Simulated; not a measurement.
Reactions of CH$_{5}$ClInN, SMILES `[CH3][In]([NH2])[Cl]`.

Program: an electronic-structure code. Geometries: PBE0-D4/def2-TZVP. ΔE: electronic, gas phase. CCSD(T)/CBS adds triple-zeta CCSD(T) − MP2 to the extrapolated MP2 energy (def2 sets, frozen cores). This one scheme is used for every species, atoms too. Functionals use def2-TZVPP. No spin–orbit coupling; open shells (•) take unrestricted orbitals. Spin–orbit coupling would lower the free atoms: a little for C, Cl; strongly for In. def2 core potentials past Kr. Bonds to I, In, Te are less sure, by a few kJ/mol each and by 10 to 20 or more in all where they break to atoms, as the def2 sets lack core-valence functions. Each species was taken in one conformer, which may not be the lowest.

```
                                                              reaction  CCSD(T)/CBS(def2) (kJ/mol)
`[CH3][In]([NH2])[Cl]` + `O[SiH3]` → `[CH3][In]([NH2])[O][SiH3]` + HCl                          67
                  `[CH3][In]([NH2])[Cl]` + H₂ → `[NH2][InH][Cl]` + CH₄                         -34
                  `[CH3][In]([NH2])[Cl]` → `[CH3]`• + `[NH2][In][Cl]`•                         291
                   `[CH3][In]([NH2])[Cl]` → C• + Cl• + 5 H• + In• + N•                           ?
              `[CH3][In]([NH2])[Cl]` + HI → `[CH3][In]([Cl])[I]` + NH₃                           ?
        `[CH3][In]([NH2])[Cl]` + CH₃NH₂ → `C[NH][In]([CH3])[Cl]` + NH₃                          -1
         `[CH3][In]([NH2])[Cl]` + H₂Te → `[CH3][In]([NH2])[TeH]` + HCl                          -4
        `[CH3][In]([NH2])[Cl]` + `CF` → `[CH3][In]([NH2])[CH2]F` + HCl                         171
            `[CH3][In]([NH2])[Cl]` + HCl → `[CH3][In]([Cl])[Cl]` + NH₃                        -105
           `[CH3][In]([NH2])[Cl]` + H₂O → `[CH3][In]([NH2])[OH]` + HCl                           ?
```

Fill in the missing values. (An estimate is asked.)

The calculation gave: `[CH3][In]([NH2])[Cl]` → C• + Cl• + 5 H• + In• + N•: +2899.1 kJ/mol; `[CH3][In]([NH2])[Cl]` + HI → `[CH3][In]([Cl])[I]` + NH₃: -138.3 kJ/mol; `[CH3][In]([NH2])[Cl]` + H₂O → `[CH3][In]([NH2])[OH]` + HCl: +97.9 kJ/mol.

Largest T1 diagnostic: 0.019, for `[NH2][In][Cl]`•.

Wall-clock times of runs on species here (2 to 13 atoms): PBE0-D4/def2-TZVPP single point (21 runs), 0.05 to 12 s each on 2 to 4 threads, plus one NVIDIA H100 GPU for 2 of the runs; PBE0-D4/def2-TZVP vibrational analysis (19 runs), 0.15 s to 2.3 min each on 2 to 4 threads, plus one NVIDIA H100 GPU for 2 of the runs. They ran on various AMD EPYC and Arm Neoverse processors (where recorded). Some hosts and some GPUs were shared, so the times are rough. The program was a development build.
